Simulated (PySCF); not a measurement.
Input for PySCF:
```python
from pyscf import gto, scf, dft, solvent

mol = gto.Mole()
mol.atom = '''
    C     1.95871471   -1.42320075   -0.95738345
    O     1.05562012   -0.34826231   -0.99326302
    Si   -0.24694263   -0.03985647   -0.08089111
    C    -1.70570970   -1.21735757   -0.39298968
    Cl   -0.68771059    1.83824719   -0.61881098
    Cl    0.27172651   -0.15222592    1.87933414
    H     1.49351703   -2.32162017   -1.36698834
    H     2.28282343   -1.62183035    0.06571724
    H     2.81876465   -1.14829085   -1.56686265
    H    -2.59060605   -0.90965854    0.15614209
    H    -1.96720895   -1.23926978   -1.44752740
    H    -1.47135460   -2.23425290   -0.08855618
'''
mol.basis = '6-31g'
mol.verbose = 4
mol.build()

mf = dft.RKS(mol)
mf.xc = 'm062x'
mf = mf.PCM()
mf.with_solvent.method = 'IEF-PCM'
mf.with_solvent.eps = 8.93
mf.kernel()
mf.analyze()
```

Q: Predict the dipole moment from PySCF with M062X/6-31G, IEF-PCM(dichloromethane).

A: 4.60 D

Q: What is the computed HOMO energy (M062X/6-31G, IEF-PCM(dichloromethane))?

A: -9.96 eV

Q: What number of basis functions does M062X/6-31G, IEF-PCM(dichloromethane) give?

A: 78

Q: Predict the HOMO-LUMO gap from M062X/6-31G, IEF-PCM(dichloromethane).

A: 11.25 eV

Q: What nuclear repulsion energy does M062X/6-31G, IEF-PCM(dichloromethane) give?

A: 468.6227 Eh

Q: Estimate the total energy that M062X/6-31G, IEF-PCM(dichloromethane) returns for this input.

A: -1364.7598 Eh

Q: Roughly what does it cost on one core?

A: very roughly 60 core-seconds.
